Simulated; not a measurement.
Job for the program: U-B3LYP/cc-pVTZ on BH6N (SMILES B.N), a point of a bond scan (R = 1.812 Å).

Input:
```yaml
crystal:
  periodic: [false, false, false]
  atoms:
    - {symbol: B, position_ang: [0.24110658, 0.71646625, 0.54143343]}
    - {symbol: H, position_ang: [1.47024327, 0.04157830, 1.68953173]}
    - {symbol: H, position_ang: [0.69017431, 1.54276761, -0.21704457]}
    - {symbol: H, position_ang: [-0.78508878, 1.06009332, 1.07861883]}
    - {symbol: N, position_ang: [-0.18885986, -0.56121119, -0.42410721]}
    - {symbol: H, position_ang: [-0.58238584, -1.31760815, 0.12826495]}
    - {symbol: H, position_ang: [0.61665346, -0.92530833, -0.92480236]}
    - {symbol: H, position_ang: [-0.88339810, -0.28033829, -1.11028583]}
basis:
  gaussian:
    orbitals: cc-pVTZ
hamiltonian:
  xc: {name: B3LYP}
magnetization: {spin_polarized: true, initial_magnetization: 0}
```

Program output:

```
WARN dft: RAYON_NUM_THREADS=1 ignored (pool sized by the plan → 1); use --threads N
Functional definition: B3LYP
integrals: 0.04 GiB planned
747 factors; their error is unknown
mean field: 0.53 GiB planned
mean field evaluation 1: about -2258.4721 eV, gradient 3.6e1 eV
mean field evaluation 2: about -2254.2749 eV, gradient 4.6e1 eV
mean field evaluation 4: about -2263.9669 eV, gradient 1.3e0 eV
mean field evaluation 8: about -2263.9656 eV, gradient 2.7e-2 eV
mean field -2263.96556294 eV, -83.1991998670 hartree, gradient 4.3e-5 eV, S^2 0.000000; 0 other end points of the search recorded, 0 dependent functions left out
reference -2263.96579157 eV, -83.1992082690 hartree; 9, 9 occupied and 135, 135 virtual orbitals, 747 factors
Total energy: -2263.96579157 eV, -83.1992082690 hartree
```

Self-consistency was reached.

Cost: very roughly 1.8 core-seconds.
